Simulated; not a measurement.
Species: Pu15+. Configuration: [Xe] 4f14 5d10 6s1. Method: Dirac Kohn-Sham, relativistic LDA (MacDonald-Vosko exchange, VWN5 correlation), spin-unpolarised, spherical densities, finite nucleus; Fermi nuclear charge, rms radius 5.8948 fm; computed with a radial shooting solver on a logarithmic mesh with Libxc functionals.

Normalised radial functions P(r) = r R(r) (large component), r in bohr:

| r | 5p1/2 | 5p3/2 | 6p1/2 |
|---|---|---|---|
| 0.0007122 | 0.0218 | 0.0018 | 0.0120 |
| 0.001088 | 0.0319 | 0.0039 | 0.0175 |
| 0.001663 | 0.0473 | 0.0085 | 0.0259 |
| 0.002562 | 0.0720 | 0.0183 | 0.0394 |
| 0.003914 | 0.1105 | 0.0380 | 0.0605 |
| 0.005981 | 0.1702 | 0.0762 | 0.0932 |
| 0.009213 | 0.2588 | 0.1461 | 0.1417 |
| 0.01408 | 0.3652 | 0.2529 | 0.1998 |
| 0.02169 | 0.4426 | 0.3781 | 0.2418 |
| 0.03314 | 0.3669 | 0.4192 | 0.1994 |
| 0.05063 | 0.0052 | 0.2025 | 0.0002 |
| 0.07799 | -0.5140 | -0.3178 | -0.2824 |
| 0.1192 | -0.4742 | -0.5701 | -0.2498 |
| 0.1836 | 0.4839 | 0.1622 | 0.2803 |
| 0.2805 | 0.7601 | 0.8343 | 0.3666 |
| 0.4286 | -0.6839 | -0.2306 | -0.4659 |
| 0.6603 | -1.4773 | -1.4132 | -0.3974 |
| 1.009 | -0.6475 | -0.8445 | 0.8705 |
| 1.542 | -0.0737 | -0.1328 | 0.9004 |
| 2.375 | -0.0012 | -0.0034 | 0.1638 |
| 3.629 | 0.0000 | 0.0000 | 0.0041 |

5p1/2: eigenvalue -529.15 eV, 3 radial nodes at r = 0.0509, 0.152, 0.362 bohr, <r> = 0.655 bohr, 90 % of the charge inside 0.929 bohr. 5p3/2: eigenvalue -463.48 eV, 3 radial nodes at r = 0.0610, 0.172, 0.404 bohr, <r> = 0.727 bohr, 90 % of the charge inside 1.03 bohr. 6p1/2 (empty): eigenvalue -247.34 eV, 4 radial nodes at r = 0.0507, 0.150, 0.345, 0.758 bohr, <r> = 1.27 bohr, 90 % of the charge inside 1.76 bohr.

The calculation behind this took 0.17 s (wall time) on one thread (processor not recorded).
